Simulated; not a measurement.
A set of 12 reactions (ligand exchange), with CCSD(T)/CBS values in kJ/mol:

```csv
reaction,ΔE
`[InH2][CH]1C[SiH2]1` + H–F → `[F][InH2]` + `C1C[SiH2]1`,-71.1
`[GaH2][CH2][GeH3]` + `NC=O` → `O=C[NH][GeH3]` + `[CH3][GaH2]`,-18.6
`C[SiH]([AlH2])Cl` + H–F → `C[SiH](F)Cl` + `[AlH3]`,-148.3
`O[SiH2]N[SiH](O)Cl` + `O[SiH](O)S` → `O[SiH2]S[SiH](O)O` + `N[SiH](O)Cl`,-10.7
`B[SiH]1CC1=C` + `COC(O)S` → `BSC(O)OC` + `C=C1C[SiH2]1`,-113.8
`O[SiH2]N[SiH](O)Cl` + `N=C(N)S` → `N=C(S)N[SiH2]O` + `N[SiH](O)Cl`,12.7
`C/C(BN)=C\F` + `[SH][GeH3]` → `NB[S][GeH3]` + `C/C=C\F`,-40.1
`FC[SiH2][SiH3]` + `[OH][Sn][Cl]` → `[SiH3][O][Sn][Cl]` + `FC[SiH3]`,-110.7
`O=C1OC1[SiH3]` + `O[SiH](F)[SiH3]` → `F[SiH]([SiH3])O[SiH3]` + `O=C1CO1`,-107.8
`[CH3][AlH][B](C)F` + `CC(=O)O` → `CB(F)OC(C)=O` + `[CH3][AlH2]`,-155.2
`S=CBS` + HCl → `SBCl` + `C=S`,-63.7
`BB(O)S` + `N[SiH]1CN1` → `BN[SiH]1CN1` + `OBS`,-163.6
```

Computed with an electronic-structure code on PBE0-D4/def2-TZVP structures; ΔE is electronic, products minus reactants. CCSD(T)/CBS is the MP2 limit (def2-TZVPP, def2-QZVPP) plus CCSD(T) − MP2 in def2-TZVPP, frozen cores. Small cases extrapolate CCSD(T) itself. Double bonds are as drawn, so ΔE can hold a change between cis and trans. DFT in def2-TZVPP. B3LYP here is the variant with VWN-RPA as its local correlation; programs differ in this. def2 core potentials past Kr. For Ga, Ge, In, Sn outer-core shells are correlated without core-valence functions, which leaves a few kJ/mol of doubt a bond. Scalar relativity is left out up to krypton. Each species was taken in one conformer, which may not be the lowest.

(1) Give the mean, mean absolute and largest difference (level minus CCSD(T)/CBS, kJ/mol) for: PBE-D4, r2SCAN-D4, PBE0-D4, B3LYP-D4, ωB97X-V, ωB97M-V, r2SCAN, PBE0, MP2/def2-TZVPP, SCS-MP2/def2-TZVPP, CCSD(T)/def2-TZVPP, HF/def2-QZVPP, HF/CBS(def2), MP2/CBS(def2). (An estimate is asked.)

The largest T1 diagnostic in the set is 0.017, for `S=CBS` (customary mark 0.02).

CCSD(T)/CBS is a level of theory with its own doubt, and the functionals carry their triple-zeta basis error, so these figures describe this set and don't rank the functionals.

Answers

(1) The calculation gave: 
```csv
level,mean,mean absolute,largest
PBE-D4,6.4,10.0,27.8
r2SCAN-D4,-1.1,3.9,-17.6
PBE0-D4,3.8,6.0,18.3
B3LYP-D4,-2.2,2.8,-18.3
ωB97X-V,-2.3,3.5,-18.7
ωB97M-V,-3.3,4.0,-12.7
r2SCAN,-1.2,4.3,-19.3
PBE0,3.2,6.7,19.4
MP2/def2-TZVPP,-2.6,4.5,11.4
SCS-MP2/def2-TZVPP,-4.4,5.0,-13.7
CCSD(T)/def2-TZVPP,-0.2,1.4,3.5
HF/def2-QZVPP,-13.3,15.6,-35.8
HF/CBS(def2),-13.4,15.8,-36.1
MP2/CBS(def2),-2.3,4.0,9.2
```

Wall-clock times of runs on species here (2 to 13 atoms): PBE0-D4/def2-TZVPP single point (45 runs), 0.15 to 6 s each on 2 to 4 threads, plus one NVIDIA H100 GPU for 5 of the runs; B97M-V/def2-TZVPP single point (31 runs), 0.45 to 21 s each on 2 to 4 threads; MP2/def2-QZVPP single point (35 runs), 3.6 to 41 s each on 2 to 4 threads, plus one NVIDIA H100 GPU for 5 of the runs; PBE0-D4/def2-TZVP vibrational analysis (31 runs), 1.2 s to 5 min each on 2 to 4 threads. They ran on various AMD EPYC, Arm Neoverse and Intel Xeon processors (where recorded). Some hosts and some GPUs were shared, so the times are rough. The program was a development build.
